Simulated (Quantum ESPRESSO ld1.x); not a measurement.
ld1.x (Quantum ESPRESSO 7.5) input

```
 &input
    atom='Fm',
    iswitch=1,
    rel=2,
    dft='PBESOL',
    config='[Xe] 4f14 5d2 6s0 6p0',
    rel_dist='average',
    verbosity='high',
    lsmall=.true.,
    prefix='ld1',
    max_out_wfc=37,
    file_charge='ld1.rho',
 /
```

Command: `OMP_NUM_THREADS=1 ld1.x < ld1.in > ld1.out`

It prints (banner and zero overlaps left out):

```
     Program LD1 v.7.5 starts

     --------------------------- All-electron run ----------------------------

     dirac relativistic calculation

     atomic number is100.00
     dft =PBESOL   lsd =0 sic =0 latt =0  beta=0.20 tr2=1.0E-14
     Exchange-correlation= PBESOL
                           (   1   4  10   8   0   0   0)
     mesh =2153 r(mesh) = 100.56757 a.u. xmin = -8.00 dx = 0.00800
     1 Ry =  13.60569312 eV, c = 137.03599908

     n l j   nl                  e(Ry)          e(Ha)          e(eV)
     Spin orbit split results
     1 0 0.5 1S 1( 2.00)  -10539.680953670   -5269.840476835-143399.6646699
     2 0 0.5 2S 1( 2.00)   -2085.436530030   -1042.718265015 -28373.8094551
     2 1 0.5 2P 1( 2.00)   -2017.181487614   -1008.590743807 -27445.1522939
     2 1 1.5 2P 1( 4.00)   -1586.910538866    -793.455269433 -21591.0178054
     3 0 0.5 3S 1( 2.00)    -586.671654748    -293.335827374  -7982.0744985
     3 1 0.5 3P 1( 2.00)    -555.951587951    -277.975793976  -7564.1066969
     3 1 1.5 3P 1( 4.00)    -454.411652450    -227.205826225  -6182.5854947
     4 0 0.5 4S 1( 2.00)    -201.056533139    -100.528266569  -2735.5134903
     4 1 0.5 4P 1( 2.00)    -186.925652743     -93.462826371  -2543.2530680
     4 1 1.5 4P 1( 4.00)    -158.946587194     -79.473293597  -2162.5784883
     3 2 1.5 3D 1( 4.00)    -407.998828708    -203.999414354  -5551.1068579
     3 2 2.5 3D 1( 6.00)    -388.500893261    -194.250446630  -5285.8239317
     5 0 0.5 5S 1( 2.00)     -89.564378504     -44.782189252  -1218.5854487
     5 1 0.5 5P 1( 2.00)     -83.459024207     -41.729512103  -1135.5178717
     5 1 1.5 5P 1( 4.00)     -74.861795517     -37.430897758  -1018.5466164
     4 2 1.5 4D 1( 4.00)    -137.174315249     -68.587157625  -1866.3516376
     4 2 2.5 4D 1( 6.00)    -132.164760296     -66.082380148  -1798.1931703
     4 3 2.5 4F 1( 6.00)    -103.575962598     -51.787981299  -1409.2227620
     4 3 3.5 4F 1( 8.00)    -102.156428012     -51.078214006  -1389.9090101
     5 2 1.5 5D 1( 0.80)     -65.599373092     -32.799686546   -892.5249394
     5 2 2.5 5D 1( 1.20)     -64.085784444     -32.042892222   -871.9315167
     6 0 0.5 6S 1( 0.00)     -50.705437491     -25.352718746   -689.8826222
     6 1 0.5 6P 1( 0.00)     -47.823986825     -23.911993413   -650.6784887
     6 1 1.5 6P 1( 0.00)     -44.150183788     -22.075091894   -600.6938519
     Averaged results
     1 0     1S 1( 2.00)  -10539.680953670   -5269.840476835-143399.6646699
     2 0     2S 1( 2.00)   -2085.436530030   -1042.718265015 -28373.8094551
     2 1     2P 1( 6.00)   -1730.334188448    -865.167094224 -23542.3959683
     3 0     3S 1( 2.00)    -586.671654748    -293.335827374  -7982.0744985
     3 1     3P 1( 6.00)    -488.258297617    -244.129148808  -6643.0925621
     4 0     4S 1( 2.00)    -201.056533139    -100.528266569  -2735.5134903
     4 1     4P 1( 6.00)    -168.272942377     -84.136471189  -2289.4700149
     3 2     3D 1(10.00)    -396.300067440    -198.150033720  -5391.9371022
     5 0     5S 1( 2.00)     -89.564378504     -44.782189252  -1218.5854487
     5 1     5P 1( 6.00)     -77.727538413     -38.863769207  -1057.5370349
     4 2     4D 1(10.00)    -134.168582277     -67.084291139  -1825.4565572
     4 3     4F 1(14.00)    -102.764799977     -51.382399989  -1398.1863323
     5 2     5D 1( 2.00)     -64.691219903     -32.345609952   -880.1688858
     6 0     6S 1( 0.00)     -50.705437491     -25.352718746   -689.8826222
     6 1     6P 1( 0.00)     -45.374784800     -22.687392400   -617.3553975

     final scf error:  4.6E-15 reached in  27 iterations

     Etot =  -69071.368668 Ry,  -34535.684334 Ha, -939763.845684 eV

     Ekin =   89801.109073 Ry,   44900.554537 Ha, 1221806.332155 eV
     Encl = -178571.857903 Ry,  -89285.928952 Ha,-2429593.899033 eV
     Eh   =   20734.271227 Ry,   10367.135613 Ha,  282104.131437 eV
     Exc  =   -1034.891065 Ry,    -517.445532 Ha,  -14080.410244 eV
```

Run on one thread of a shared host, so times are rough (Intel(R) Xeon(R) Processor @ 2.60GHz): 0.73 s of CPU time, 0.75 s wall, 27 iterations on 2153 mesh points.
